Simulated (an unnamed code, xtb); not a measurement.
One start, two levels: C2H8GaN, drawn as C[NH][GaH][CH3].

```xyz
12

N      0.7248    -0.3796     0.8971
Ga     0.6146     0.0070    -0.8417
C     -0.5343     1.6152    -1.4785
C     -0.0640    -1.4123     1.4959
H      0.7052     0.4344     1.5706
H      1.4385    -0.6865    -1.9907
H     -1.4806     1.1332    -1.7636
H      0.0114     2.0785    -2.3198
H     -0.6450     2.3026    -0.6239
H     -0.2619    -2.2695     0.8222
H      0.5294    -1.7967     2.3638
H     -1.0379    -1.0264     1.8686
```
Charge 0, spin multiplicity 1.

With GFN2-xTB (xtb) the first stationary point (minimum) lies 13.1 kcal/mol below the start; the intended bonds are there.

Problem. What does PBE0/def2-TZVP, restricted in the unnamed code give from the same start?

Solution. The same connectivity: the first stationary point (minimum) lies 19.4 kcal/mol below the start; the intended bonds are there; point group Cs.
Distances (Å): N1–Ga2 1.821, N1–C4 1.443, N1–H5 1.008, Ga2–C3 1.963, Ga2–H6 1.568, C3–H7 1.093, C3–H8 1.093, C3–H9 1.091, C4–H10 1.093, C4–H11 1.098, C4–H12 1.098; angles (°): Ga2–N1–C4 127.8, Ga2–N1–H5 119.3, C4–N1–H5 112.9, N1–Ga2–C3 118.3, N1–Ga2–H6 114.7, C3–Ga2–H6 127.0, Ga2–C3–H7 110.5, Ga2–C3–H8 110.5, Ga2–C3–H9 111.8, H7–C3–H8 107.2, H7–C3–H9 108.4, H8–C3–H9 108.4, N1–C4–H10 109.7, N1–C4–H11 112.5 (the first ones only). PBE0: Another start of this set ends 16.2 kcal/mol lower at this level ([CH3][Ga]([CH3])[NH2]; C2v). Bonds are judged by distance (1.2 times the sum of covalent radii, 1.32 for bridging hydrogen, 1.5 where pieces are held stiffly; atoms across a flat four-ring of two O, N, S or halogen bridges, and doubly bridged s-block atoms, are not joined).
